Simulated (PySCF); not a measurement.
H₂B, charge +1, singlet, geometry from GFN2-xTB (a state made from the parent by changing its charge), with bond 3-1 at 3.0 times its length; HF/def2-SVP run with PySCF.

The PySCF input:
```python
from pyscf import gto, scf

mol = gto.Mole()
mol.atom = '''
    B     0.000000    0.000000    0.000000
    H    -0.000000   -0.000000   -1.175355
    H     0.000000    0.000000    3.526064
'''
mol.basis = 'def2-svp'
mol.charge = 1
mol.spin = 0
mol.verbose = 4
mol.build()

mf = scf.RHF(mol)
mf.kernel()
mo_i, mo_e, stable_i, stable_e = mf.stability(internal=True, external=True, return_status=True, nroots=6, tol=1e-6)
print('internally stable:', stable_i, ' externally stable:', stable_e)
if not stable_e:
    umf = mf.to_uhf() if not hasattr(mf, 'xc') else mf.to_uks()
    umf.scf_summary = {}
    umf.kernel(umf.make_rdm1(mo_e, umf.mo_occ))
```

Problem. Write the output that PySCF gives for this input, abridged.

Solution. 
```
PySCF version 2.14.0

[INPUT] verbose = 4
[INPUT] num. atoms = 3
[INPUT] num. electrons = 6
[INPUT] charge = 1
[INPUT] spin (= nelec alpha-beta = 2S) = 0
[INPUT] symmetry False subgroup None
[INPUT] Mole.unit = angstrom
[INPUT] Symbol           X                Y                Z      unit          X                Y                Z       unit  Magmom
[INPUT]  1 B      0.000000000000   0.000000000000   0.000000000000 AA    0.000000000000   0.000000000000   0.000000000000 Bohr   0.0
[INPUT]  2 H      0.000000000000   0.000000000000  -1.175355000000 AA    0.000000000000   0.000000000000  -2.221099049138 Bohr   0.0
[INPUT]  3 H      0.000000000000   0.000000000000   3.526064000000 AA    0.000000000000   0.000000000000   6.663295257688 Bohr   0.0

nuclear repulsion = 3.11407417656429
number of shells = 12
number of NR pGTOs = 38
number of NR cGTOs = 24
basis = def2-svp
ecp = {}

******** <class 'pyscf.scf.hf.RHF'> ********
method = RHF
initial guess = minao
damping factor = 0
level_shift factor = 0
DIIS = <class 'pyscf.scf.diis.CDIIS'>
diis_start_cycle = 1
diis_space = 8
diis_damp = 0
SCF conv_tol = 1e-09
SCF conv_tol_grad = None
SCF max_cycles = 50
direct_scf = True
direct_scf_tol = 1e-13
Set gradient conv threshold to 3.16228e-05
Initial guess from minao.
init E= -25.2250931275937
cycle= 1 E= -24.9558546161103  delta_E= 0.269  |g|= 0.437  |ddm|= 1.34
cycle= 2 E= -25.1267724900707  delta_E= -0.171  |g|= 0.216  |ddm|= 1.38
cycle= 3 E= -25.1715786837307  delta_E= -0.0448  |g|= 0.0518  |ddm|= 0.572
cycle= 4 E= -25.1744947659259  delta_E= -0.00292  |g|= 0.0152  |ddm|= 0.189
cycle= 5 E= -25.1747157306114  delta_E= -0.000221  |g|= 0.00362  |ddm|= 0.0638
cycle= 6 E= -25.1747287359474  delta_E= -1.3e-05  |g|= 0.000397  |ddm|= 0.00864
cycle= 7 E= -25.1747288606558  delta_E= -1.25e-07  |g|= 3.56e-05  |ddm|= 0.00123
cycle= 8 E= -25.1747288617345  delta_E= -1.08e-09  |g|= 7.77e-06  |ddm|= 0.000194
cycle= 9 E= -25.1747288617954  delta_E= -6.08e-11  |g|= 4.46e-07  |ddm|= 3.38e-05
Extra cycle  E= -25.1747288617955  delta_E= -1.63e-13  |g|= 1.76e-07  |ddm|= 2.2e-06
converged SCF energy = -25.1747288617955
rhf_internal: lowest eigs of H = [0.61053424 0.61053424 1.02741518 1.41295403 1.83678486 1.9011052 ]
<class 'pyscf.scf.hf.RHF'> wavefunction is stable in the internal stability analysis
rhf_real2complex: lowest eigs of H = [0.03480741 0.1014422  0.10144221 0.33542962 0.36538017 0.36538023]
<class 'pyscf.scf.hf.RHF'> wavefunction is stable in the real -> complex stability analysis
rhf_external: lowest eigs of H = [-0.24011171  0.01831971  0.01831972  0.23735172  0.23735185  0.28955016]
<class 'pyscf.scf.hf.RHF'> wavefunction has an RHF/RKS -> UHF/UKS instability
internally stable: True  externally stable: False

******** <class 'pyscf.scf.uhf.UHF'> ********
method = UHF
initial guess = minao
damping factor = 0
level_shift factor = 0
DIIS = <class 'pyscf.scf.diis.CDIIS'>
diis_start_cycle = 1
diis_space = 8
diis_damp = 0
SCF conv_tol = 1e-09
SCF conv_tol_grad = None
SCF max_cycles = 50
direct_scf = True
direct_scf_tol = 1e-13
number electrons alpha = 3  beta = 3
Set gradient conv threshold to 3.16228e-05
init E= -25.1416288094779
cycle= 1 E= -25.1569981460447  delta_E= -0.0154  |g|= 0.0486  |ddm|= 0.24
cycle= 2 E= -25.1861340881772  delta_E= -0.0291  |g|= 0.0833  |ddm|= 0.207
cycle= 3 E= -25.1542199056587  delta_E= 0.0319  |g|= 0.0367  |ddm|= 0.24
cycle= 4 E= -25.1500911554997  delta_E= 0.00413  |g|= 0.00741  |ddm|= 0.119
cycle= 5 E= -25.1503483300345  delta_E= -0.000257  |g|= 0.0103  |ddm|= 0.0406
cycle= 6 E= -25.1501535415614  delta_E= 0.000195  |g|= 0.00634  |ddm|= 0.054
cycle= 7 E= -25.1501617790215  delta_E= -8.24e-06  |g|= 0.00046  |ddm|= 0.0184
cycle= 8 E= -25.1501616766749  delta_E= 1.02e-07  |g|= 0.000196  |ddm|= 0.00175
cycle= 9 E= -25.1501616550663  delta_E= 2.16e-08  |g|= 2.66e-05  |ddm|= 0.000673
cycle= 10 E= -25.1501616550473  delta_E= 1.89e-11  |g|= 1.03e-05  |ddm|= 9.28e-05
Extra cycle  E= -25.1501616559389  delta_E= -8.92e-10  |g|= 1.63e-05  |ddm|= 3.78e-05
converged SCF energy = -25.1501616559389  <S^2> = 0.65086039  2S+1 = 1.8982733
```
